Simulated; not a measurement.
Species: the hassium ion Hs3.25+. Configuration: [Rn] 5f14 7s(up 0.5, down 0.5) 6d(up 3.5, down 0.25) (fractional occupations, a model configuration).

Method: scalar-relativistic Kohn-Sham, r2SCAN, spin-polarised, spherical densities, finite nucleus; meta-GGA in the generalised Kohn-Sham scheme; Fermi nuclear charge, rms radius 5.97 fm (estimated from 0.836 A^(1/3) + 0.57 fm); computed with a radial shooting solver on a logarithmic mesh with Libxc functionals.

Energy parts (eV):
part                       energy
total                 -1157249.91
kinetic                1486452.05
electron-nucleus      -3040049.97
Hartree                 413626.55
exchange-correlation    -17278.54

Orbitals (lengths in bohr, moments of r in powers of bohr; r(max) is where P^2 peaks; r(90%) holds 90 % of the orbital's charge):
orbital  occ.  eigenvalue (eV)   <1/r>      <r^2>  r(90%)    r(max)
1s down     1        -174336.8   170.6  0.0001598  0.0199  0.005801
1s up       1        -174336.8   170.6  0.0001598  0.0199  0.005801
2s up       1        -34931.43   40.33   0.002333  0.0696   0.03681
2s down     1        -34931.27   40.33   0.002333  0.0696   0.03681
2p up       3        -26918.87   29.85   0.002341  0.0717   0.03346
2p down     3        -26918.72   29.85   0.002341  0.0717   0.03346
3s up       1        -9305.325   14.51    0.01509   0.169    0.1059
3s down     1        -9305.308   14.51    0.01509   0.169    0.1059
3p up       3        -7150.076   11.66    0.01763   0.185    0.1132
3p down     3        -7150.054   11.66    0.01763   0.185    0.1132
3d up       5        -5733.535   10.55    0.01499   0.175   0.09364
3d down     5        -5733.446   10.55    0.01499   0.175   0.09364
4s up       1        -2631.945   6.351    0.06765   0.350    0.2348
4s down     1        -2631.847   6.350    0.06765   0.350    0.2348
4p up       3        -1931.957   5.277    0.08376   0.391    0.2595
4p down     3        -1931.893   5.277    0.08376   0.391    0.2595
4d up       5        -1389.881   4.731    0.09044   0.413    0.2621
4d down     5        -1389.786   4.731    0.09044   0.413    0.2621
4f up       7        -871.9288   4.375    0.08291   0.408    0.2222
4f down     7        -871.8276   4.375    0.08290   0.408    0.2222
5s up       1        -680.0267   2.971     0.2673   0.687    0.4718
5s down     1        -679.7029   2.971     0.2674   0.688    0.4718
5p up       3        -451.6148   2.469     0.3528   0.794    0.5351
5p down     3        -451.3606   2.469     0.3530   0.794    0.5352
5d up       5        -257.7445   2.102     0.4600   0.920    0.5902
5d down     5        -257.5440   2.101     0.4597   0.919    0.5903
6s up       1        -142.0364   1.315      1.182    1.46    0.9564
6s down     1        -141.0132   1.326      1.163    1.44    0.9535
6p up       3         -84.0157   1.014      1.846    1.83     1.161
6p down     3         -81.6684   1.030      1.803    1.81     1.152
5f up       7         -79.2653   1.629     0.7529    1.22    0.6684
5f down     7         -78.7853   1.637     0.7410    1.21    0.6681
6d up     3.5         -38.3186  0.7157      3.554    2.60     1.523
7s up     0.5         -36.8109  0.5550      5.952    3.27     2.138
6d down  0.25         -35.1720  0.7136      3.651    2.65     1.509
7s down   0.5         -34.3210  0.5304      6.360    3.39     2.184

The highest occupied level is 7s down at -34.321 eV. The electron density at the nucleus is 2.819e+07 e/bohr^3 (large components only). Summed over all electrons, <r^2> = 53.52 bohr^2, which gives a Langevin (diamagnetic) susceptibility term of -42.4 x 10^-6 cm^3/mol. The spin density at the nucleus is -73.1 e/bohr^3 (1s 0.2, 2s -12.8, 3s 6.7, 4s 14.0, 5s 0.2, 6s -187.6, 7s 106.2). The density falls to 0.001 e/bohr^3 at r = 3.71 bohr.

The run behind this took 0.47 s of wall time on one thread (processor not recorded).
